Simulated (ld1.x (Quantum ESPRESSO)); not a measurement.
# Pseudopotential generation for actinium (Ac): TM, PW91, scalar-relativistic.

```json
{
  "Element": "Ac (Z = 89)",
  "Generator": "ld1.x (Quantum ESPRESSO) 7.5",
  "Type": "norm-conserving Troullier–Martins (Kleinman–Bylander form)",
  "Functional": "PW91",
  "Relativity": "scalar-relativistic",
  "Frozen core": "[Xe] 4f14 5d10",
  "Valence charge": "11",
  "Reference configuration": "6s2 6p6 6d1 7s2 7p0",
  "Partial waves": "6s (bound): rc 2.25 bohr; 6p (bound): rc 2.25 bohr; 5f channel at -0.15 Ry: rc 2.35 bohr; 6d (bound): rc 2.70 bohr",
  "Local potential": "the d channel",
  "Core correction": "Bessel-smoothed model core inside 2.30 bohr"
}
```

Occupied shells without a wave of their own: 7s. They enter only through the test configuration that unscreens the potential, and ld1.x also counts them in the model core charge.

Poles of the logarithmic derivatives, all-electron (AE) and pseudo (PS). s: poles at -2.8, 3.4 (AE) and -2.8, 1.9 (PS) Ry. p: poles at -1.0 (AE) and -1.0, 4.4 (PS) Ry. d: poles at 1.3 (AE) and 1.3 (PS) Ry. f: poles at 0.3, 4.6 (AE) and 0.3 (PS) Ry. Test radius 2.94 bohr.

* Cutoffs needed: 35 Ry and 50 Ry (the cutoffs (Ry, on a coarse ladder) from which the occupation-weighted sum of valence levels, in a spherical-Bessel basis at the reference potential, stays within 10 and 1 mRy of its value at 400 Ry)
* Ghost test: no extra level below or beside the all-electron valence levels (s, p, f, d tested) (spherical-Bessel basis up to 400 Ry, 20 bohr box)
* Largest excitation error: -2576 meV (all-electron minus pseudo) for 6s2 6p6 6d0 7s0 7p0, out of 7 test configurations

The potential misses its own reference levels by up to 0.4 eV. ld1.x takes every shell without a wave as core, so the model core holds the 7s electrons as well and exchange and correlation see them twice. This cancels in the reference configuration, but the file is broken for other ones, and its errors say nothing about a proper core correction.

Cost: the run behind this needed 4.1 s (wall time) on one thread (processor not recorded).
